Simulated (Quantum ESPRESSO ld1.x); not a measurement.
Species: Ra XXXIV. Configuration: [Kr] 4d10 4f9 (the NIST ground configuration).

Method: Dirac Kohn-Sham, revPBE, spin-unpolarised, spherical densities, point nucleus; open shells are shared between the two j in proportion to 2j + 1; computed with ld1.x of Quantum ESPRESSO 7.5.

Energy parts (hartree):
total: -24493.99
kinetic: 29474.40
electron-nucleus: -60424.06
Hartree: 6853.54
exchange-correlation: -397.87

Orbitals (lengths in bohr, moments of r in powers of bohr; <r^-3> diverges for s and p1/2):
orbital     occ.  eigenvalue (hartree)       <r^4>  <r^-3>  <1/r>
1s1/2          2              -3864.54   2.468e-07       -  113.8
2s1/2          2              -743.072  0.00003423       -  28.50
2p1/2          2              -716.884  0.00001985       -  28.40
2p3/2          4              -603.752  0.00003504   30100  21.65
3s1/2          2              -214.615    0.001209       -  10.43
3p1/2          2              -202.814    0.001034       -  10.33
3p3/2          4              -176.911    0.001559    7374  8.555
3d3/2          4              -158.072   0.0009959    1305  8.452
3d5/2          6              -152.694    0.001122    1030  8.079
4s1/2          2              -80.8052     0.02264       -  4.589
4p1/2          2              -75.5476     0.02287       -  4.487
4p3/2          4              -68.4411     0.03221    2063  3.888
4d3/2          4              -60.0300     0.03222   347.8  3.734
4d5/2          6              -58.6471     0.03530   269.5  3.608
4f5/2    3.85714              -47.8482     0.03114   68.43  3.387
4f7/2    5.14286              -47.4698     0.03239   64.74  3.341

The highest occupied level is 4f7/2 at -1291.7 eV. For comparison, the ionisation energy in NIST's Atomic Spectra Database is 1320 eV (theoretical). In exact Kohn-Sham theory the highest level is minus the ionisation energy, but local and semilocal functionals leave it too shallow, through self-interaction and a potential that decays too fast; potentials with the right tail come closer. The density falls to 0.001 e/bohr^3 at r = 1.11 bohr. Summed over all electrons, <r^2> = 4.378 bohr^2, which gives a Langevin (diamagnetic) susceptibility term of -3.47 x 10^-6 cm^3/mol.

Beside tabulated values, note that spin-unpolarised runs miss the spin-polarisation part of the exchange energy of open shells.

Time and hardware: the run behind this took 0.89 s on one thread (processor not recorded).
